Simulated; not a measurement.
Reaction (redistribution): `C[SiH](O)[SiH](O)O` + `O[SiH2]O[SiH2]Cl` → `C[SiH](O)O[SiH2]O` + `O[SiH](O)[SiH2]Cl`

Calculated with an electronic-structure code (gas phase, PBE0-D4/def2-TZVP geometries, no zero-point term in ΔE). CBS: MP2 limit from def2 TZ/QZ plus the TZ coupled-cluster correction, frozen cores. DFT in def2-TZVPP. B3LYP here is the variant with VWN-RPA as its local correlation; programs differ in this. One conformer a species, not always the lowest.

```json
{"level": "PBE0-D4", "ΔE (kcal/mol)": "-4.5"}
{"level": "B3LYP", "ΔE (kcal/mol)": "-4.3"}
{"level": "SCS-MP2/def2-TZVPP", "ΔE (kcal/mol)": "-3.9"}
{"level": "HF/def2-QZVPP", "ΔE (kcal/mol)": "-5.0"}
```

**Question.** What does CCSD(T)/CBS give? (Best estimate.)

**Answer.** The calculation gave: -4.3 kcal/mol. The listed levels differ from it by -0.2, 0.0, 0.4, -0.7 kcal/mol.

Largest T1 diagnostic among the species: 0.012.

CCSD(T)/CBS has its own doubt, a few kJ/mol and more with outer-core shells, so smaller differences from it don't rank the levels.

Wall-clock time of a run on species here: PBE0-D4/def2-TZVP vibrational analysis, 2.3 min. It ran on 4 threads (processor not recorded). Development build of the program.
